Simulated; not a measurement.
Gas-phase electronic energies from the program, PBE0-D4/def2-TZVP geometries. CCSD(T)/CBS is the MP2 limit (def2-TZVPP, def2-QZVPP) plus CCSD(T) − MP2 in def2-TZVPP, frozen cores. This one scheme is used for every species. DFT in def2-TZVPP. B3LYP here is the variant with VWN-RPA as its local correlation; programs differ in this. One conformer a species, not always the lowest.

Consider the substitution at a C–Si bond: `FCC[SiH2]Cl` + `OC(F)(F)F` → `FCCOC(F)(F)F` + `[SiH3]Cl`.

```csv
level,ΔE (kJ/mol),difference from CCSD(T)/CBS
PBE-D4,87.8,1.9
r2SCAN-D4,86.0,0.1
B3LYP-D4,81.8,-4.1
ωB97M-V,85.0,-0.9
B2PLYP,81.4,-4.5
PBE,85.4,-0.5
r2SCAN,85.6,-0.3
PBE0,86.6,0.7
B3LYP,77.5,-8.4
SCS-MP2/def2-TZVPP,82.7,-3.2
CCSD/def2-TZVPP,81.4,-4.5
CCSD(T)/def2-TZVPP,82.4,-3.5
HF/def2-QZVPP,67.6,-18.3
SCS-MP2/def2-QZVPP,84.7,-1.2
HF/CBS(def2),67.6,-18.3
CCSD/CBS(def2),84.8,-1.1
CCSD(T)/CBS,85.9,0
```

Largest T1 diagnostic among the species: 0.011.

In def2-TZVPP, CCSD(T) changes the Hartree–Fock value by +14.5 kJ/mol (the triples alone add +1.0 kJ/mol) and MP2 changes it by +23.4 kJ/mol. The D4 term adds +4.3 kJ/mol with B3LYP and +2.2 kJ/mol with PBE0; it sums over pairs of atoms, weighted by their polarisabilities, and B3LYP, whose exchange is more repulsive, gets the larger term.

CCSD(T)/CBS has its own doubt, a few kJ/mol and more with outer-core shells, so smaller differences from it don't rank the levels.

Wall times of runs on species here (5 to 12 atoms): PBE0-D4/def2-TZVPP single point (4 runs), 1.1 to 5.5 s each on 2 to 4 threads, plus one NVIDIA H100 GPU for one of the runs; PBE0-D4/def2-TZVP vibrational analysis (2 runs), 13 to 60 s each on 2 threads. They ran on AMD EPYC 7R13 or Arm Neoverse N1 (where recorded). Some hosts and some GPUs were shared, and the program was a development build.
